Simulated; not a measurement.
The numbers below are computed, except where a source is named.
All-electron atom: Cs+ in [Xe]. Code: a radial shooting solver on a logarithmic mesh with Libxc functionals. Model: scalar-relativistic Kohn-Sham, XLYP, spin-polarised, spherical densities, finite nucleus; Fermi nuclear charge, rms radius 4.8041 fm.

Normalised radial functions P(r) = r R(r), r in bohr:

```
   r/bohr * 4d, o 5s, + 5p (the largest magnitude, 1.21, reaches the edge; | marks zero, & curves that meet)
 0.001398                             &o
  0.00185                             &o
 0.002467                             &o
 0.003265                             & o
 0.004354                             & o
 0.005761                             & o
 0.007623                             &  o
  0.01017                             *+ o
  0.01345                             *+ o
   0.0178                             *+ o
  0.02374                             |*&
  0.03141                             o* +
  0.04156                           o | * +
  0.05543                         o   |   &
  0.07335                        o    |  +  *
  0.09783                         o   | +       *
   0.1294                           + o            *
   0.1713                        +    |    o         *
   0.2284                       +     |      o     *
   0.3022                          +  |  o*
   0.3999                    *   o    |   +
   0.5334       *           o         |        +
   0.7057  *                    o     |      +
   0.9337      *                    + |     o
    1.245              *  +           |                o
    1.648           +          *      |                   o
    2.198             +             * |             o
    2.908                   +         *      o
    3.848                        +    * o
    5.132                            +&
     6.79                             &
```

4d: eigenvalue -79.305 eV, 1 radial node at r = 0.333 bohr, <r> = 0.837 bohr, 90 % of the charge inside 1.27 bohr. 5s: eigenvalue -31.796 eV, 4 radial nodes at r = 0.0323, 0.128, 0.340, 0.824 bohr, <r> = 1.74 bohr, 90 % of the charge inside 2.51 bohr. 5p: eigenvalue -18.492 eV, 3 radial nodes at r = 0.114, 0.342, 0.889 bohr, <r> = 2.08 bohr, 90 % of the charge inside 3.07 bohr.

The run behind this took 0.34 s on one thread (processor not recorded).
